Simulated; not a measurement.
CH2O, triplet, geometry from GFN2-xTB (a higher spin typed on purpose: for a closed-shell molecule this is an excited state).

Input for the program:
Input:
```yaml
crystal:
  periodic: [false, false, false]
  atoms:
    - {symbol: C, position_ang: [-0.53139059, 0.09875113, 0.20377579]}
    - {symbol: O, position_ang: [0.67582481, -0.13093537, -0.13337683]}
    - {symbol: H, position_ang: [-1.28481427, -0.64171074, -0.11474272]}
    - {symbol: H, position_ang: [-0.93344069, 1.09668689, -0.04089743]}
basis:
  gaussian:
    orbitals: 6-311G__.json
magnetization: {spin_polarized: true, initial_magnetization: 2}
correlation: {method: mp2, electrons: outside_noble_gas}
accuracy: high
```
The basis file holds 6-311G** in the JSON format of the Basis Set Exchange.

Predict the number of basis functions from MP2/6-311G** run with an electronic-structure code.

48

Estimate the total energy that MP2/6-311G** returns for this input.

-114.1042 Eh

Estimate the SCF-reference <S^2> that MP2/6-311G** returns for this input.

2.014

Estimate the MP2 correlation energy that MP2/6-311G** returns for this input.

-0.2826 Eh
